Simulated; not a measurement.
Values are calculated unless marked as measured or tabulated.
All-electron atom: At+ in [Xe] 4f13 5d10 6s2 6p5 (not the ground configuration). Code: a radial shooting solver on a logarithmic mesh with Libxc functionals. Model: Dirac Kohn-Sham, BLYP, spin-unpolarised, spherical densities, point nucleus; open shells fill j = l - 1/2 first.

Spin-orbit splittings of the eigenvalues, e(l+1/2) - e(l-1/2), with zeta = 2 splitting/(2l+1) and mean radii in bohr:

shell,occ.,splitting (eV),zeta (eV),<r> j=l-1/2,<r> j=l+1/2
2p,6,2601,1734,0.05196,0.06126
3p,6,586.4,390.9,0.1559,0.1728
3d,10,123.2,49.29,0.1498,0.1549
4p,6,147.6,98.42,0.3622,0.3969
4d,10,27.65,11.06,0.3979,0.4087
4f,13,6.666,1.905,0.4093,0.4149
5p,6,31.22,20.82,0.8217,0.9042
5d,10,4.275,1.710,1.065,1.099
6p,5,3.782,2.521,2.178,2.467

Cost: the run behind this needed 0.2 s on one thread (processor not recorded).
